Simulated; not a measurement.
Problem. Neutral moscovium, configuration [Rn] 5f14 6d9.5 7s2 7p3 7d0.5 (fractional occupations, a model configuration). Method: Dirac Kohn-Sham, exchange-only PBE, spin-unpolarised, spherical densities, point nucleus; open shells fill j = l - 1/2 first; computed with a radial shooting solver on a logarithmic mesh with Libxc functionals. Some entries of the table are withheld. Estimate them.

| orbital | occ. | eigenvalue (hartree) | <1/r> (bohr^-1) |
|---|---|---|---|
| 1s1/2 | 2 | -7651.385 | 209.4 |
| 2s1/2 | 2 | -1577.276 | 56.59 |
| 2p1/2 | 2 | (1) | 56.01 |
| 2p3/2 | 4 | (2) | 29.68 |
| 3s1/2 | 2 | -424.9945 | 19.40 |
| 3p1/2 | 2 | (3) | 19.15 |
| 3p3/2 | 4 | (4) | 12.14 |
| 3d3/2 | 4 | -259.8620 | 12.04 |
| 3d5/2 | 6 | -241.2899 | 11.09 |
| 4s1/2 | 2 | -123.1943 | 8.134 |
| 4p1/2 | 2 | -113.0158 | 7.964 |
| 4p3/2 | 4 | -80.21675 | 5.595 |
| 4d3/2 | 4 | -65.87209 | 5.427 |
| 4d5/2 | 6 | -60.80059 | 5.088 |
| 4f5/2 | 6 | -42.01448 | 4.879 |
| 4f7/2 | 8 | -40.50921 | 4.754 |
| 5s1/2 | 2 | -33.01512 | 3.735 |
| 5p1/2 | 2 | -28.51970 | 3.598 |
| 5p3/2 | 4 | -18.94341 | 2.685 |
| 5d3/2 | 4 | -12.83244 | 2.486 |
| 5d5/2 | 6 | -11.51989 | 2.346 |
| 6s1/2 | 2 | -6.56437 | 1.677 |
| 6p1/2 | 2 | -4.90930 | 1.554 |
| 5f5/2 | 6 | (5) | 1.996 |
| 5f7/2 | 8 | (6) | 1.944 |
| 6p3/2 | 4 | -2.77108 | 1.165 |
| 6d3/2 | 4 | -0.93529 | 0.9211 |
| 6d5/2 | 5.5 | -0.75278 | 0.8544 |
| 7s1/2 | 2 | -0.71891 | 0.6415 |
| 7p1/2 | 2 | -0.35042 | 0.5214 |
| 7p3/2 | 1 | -0.15223 | 0.3499 |
| 7d3/2 | 0.5 | -0.00953 | 0.09321 |
| 7d5/2 | 0 | -0.00907 | 0.08770 |

Solution. 
(1) 2p1/2 eigenvalue (hartree): -1527.164
(2) 2p3/2 eigenvalue (hartree): -1058.244
(3) 3p1/2 eigenvalue (hartree): -403.2471
(4) 3p3/2 eigenvalue (hartree): -289.1728
(5) 5f5/2 eigenvalue (hartree): -4.24814
(6) 5f7/2 eigenvalue (hartree): -3.95695

Timing: the run behind this took 0.29 s of wall time on one thread (processor not recorded).
